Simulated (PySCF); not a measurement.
Ag(PMe2H)H, C2H8AgP (singlet state).
SMILES: `[H][Ag]<-[PH](C)C`

The closed-shell ground state was solved at several levels (PySCF, density fitting, gas phase). Isolated species at its PBE0-D3(BJ)/def2-SVP geometry, gas phase. Atoms past krypton carry effective core potentials; spin–orbit coupling is left out.

```csv
level,basis functions,total energy (Eh),HOMO (eV),LUMO (eV),gap (eV),dipole (D)
PBE0/pcSseg-1 (def2-TZVP on Ag),138,-569.1100,-5.89,-0.41,5.48,7.07
KT2/pcSseg-1 (def2-TZVP on Ag),138,-574.4693,-5.02,-1.25,3.77,6.73
```

(1) What might B3LYP/def2-SVPD (162 basis functions) give for the same quantities?

(2) Over all these levels, which gives the widest orbital gap and which the narrowest?

(3) How far do the dipole and the HOMO energy spread over the levels?

Results:

(1) Total energy -569.2580 Eh, HOMO -5.77 eV, LUMO -0.71 eV, gap 5.06 eV, dipole 6.97 D.

(2) PBE0/pcSseg-1 (def2-TZVP on Ag) (global hybrid, 25 % exact exchange) has the widest, 5.48 eV, and KT2/pcSseg-1 (def2-TZVP on Ag) (GGA) the narrowest, 3.77 eV. The two share the basis. From the narrowest to the widest the HOMO moves by -0.87 eV and the LUMO by +0.84 eV.

(3) The dipole runs from 6.73 to 7.07 D (mean 6.92 D) and the HOMO from -5.89 to -5.02 eV.

Wall time of the runs with 12 atoms in the input: PBE0/pcSseg-1 Ag:def2-TZVP NMR shielding, 15 s; KT2/pcSseg-1 Ag:def2-TZVP NMR shielding, 22 s; TDDFT B3LYP/def2-SVPD, 50 s. They ran on one thread (processor not recorded). This isn't a like-for-like benchmark.
